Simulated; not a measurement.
Results of a calculation; reference values are marked as such.
Correlation energies from several functionals, in hartree. Species: Mo+ [Kr] 4d5; I2+ [Kr] 4d10 5s2 5p3; Al3+ [Ne]; No+ [Rn] 5f14 7s1. Code: a radial shooting solver on a logarithmic mesh with Libxc functionals. Model: non-relativistic Kohn-Sham, LDA (Slater exchange, Perdew-Wang correlation), spin-polarised, spherical densities, point nucleus. Every spin shell is full or empty, so the densities are truly spherical. Functionals are evaluated on that one density, not self-consistently.

functional	Mo+	I2+	Al3+	No+
PW92	-3.7975	-4.9534	-0.84839	-10.935
PZ	-3.7902	-4.9501	-0.84552	-10.949
Wigner	-2.0750	-2.6711	-0.53207	-5.4706
Chachiyo	-3.7415	-4.8884	-0.83330	-10.826
P86	-2.3480	-3.1319	-0.43084	-7.3725
PW91	-2.2453	-2.9865	-0.42311	-7.0480
AM05	-3.5266	-4.6213	-0.76545	-10.361
revTPSS	-2.0977	-2.7934	-0.39476	-6.6317
SCAN	-2.0721	-2.7595	-0.37215	-6.6630
B95	-2.4989	-3.3837	-0.45280	-8.2480
Tao-Mo	-1.9904	-2.6691	-0.34601	-6.4737

Cost: 4 timed runs behind this took 0.16 to 0.53 s of wall time each, on one thread (processor not recorded).
